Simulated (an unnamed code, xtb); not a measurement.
FHSi3: which of two structures lies lower

Structure I: a singlet given by its coordinates. Structure II: a singlet given by its coordinates. Both are isolated molecules in the gas phase, relaxed with r2SCAN-D4/def2-SVP.

I (Å):

```yaml
atoms:
  - { symbol: F, position_ang: [-1.5531, 1.9793, -0.4884] }
  - { symbol: Si, position_ang: [-0.3363, 2.2200, -1.5676] }
  - { symbol: Si, position_ang: [1.3840, 1.0762, -0.3751] }
  - { symbol: Si, position_ang: [2.7072, 2.6483, 0.3545] }
  - { symbol: H, position_ang: [2.5947, 1.9005, -1.1866] }
```

Close contacts (Å): F1–Si2 1.64, Si2–Si3 2.39, Si3–Si4 2.18, Si3–H5 1.67, Si4–H5 1.72.

II (Å):

```xyz
5

F     1.5382   -0.2017    0.8590
Si   -2.2509    0.4398    0.3485
Si   -0.6433    1.4268   -0.7536
Si    1.0081   -0.3095   -0.6919
H    -0.9372    1.3830    0.8950
```

Close contacts (Å): F1–Si4 1.64, Si2–Si3 2.18, Si3–Si4 2.40, Si2–H5 1.71, Si3–H5 1.68.

Energies in hartree; the thermal terms are from r2SCAN-D4/def2-SVP harmonic frequencies (ideal gas, rigid rotor, one conformer each, 600 K, 1 atm) and include the zero-point energy:

```
                               I           II
E, CCSD(T)/def2-TZVP  −967.432979  −967.432248
   zero-point energy     0.012058     0.011993
        H(600 K) − E     0.028758     0.028749
        G(600 K) − E    −0.060598    −0.060664
```

Q: Work out ΔE, ΔE₀, ΔH and ΔG for I → II in kcal/mol (1 Eh = 627.51 kcal/mol) and the equilibrium ratio [II]/[I].

A: 1. ΔE = −967.432248 − (−967.432979) = +0.000731 Eh = +0.46 kcal/mol.
2. ΔE₀ = ΔE + ΔZPE = +0.000731 + (−0.000065) Eh = +0.42 kcal/mol.
3. ΔH = ΔE + (−0.000009) Eh = +0.45 kcal/mol.
4. ΔG = ΔE + (−0.000066) Eh = +0.42 kcal/mol, so ΔS = (ΔH − ΔG)/T = +0.2 J/(mol K).
5. kT = 1.9001 mEh, so K = [II]/[I] = exp(−ΔG/kT) = exp(−0.35) ≈ 0.7.

The two are too close for this level to say which is favoured. An error of 1 kcal/mol in ΔG would change K by a factor of 2.3. Large T1 diagnostics make the coupled-cluster value less sure. Mirror images and further conformers aren't counted.

Other levels gave ΔE = +0.4 (r2SCAN-D4/def2-SVP); +0.7 (HF/def2-TZVP); +0.5 (MP2/def2-TZVP) kcal/mol. The correlated steps freeze 16 core orbitals. Programs: unnamed code.
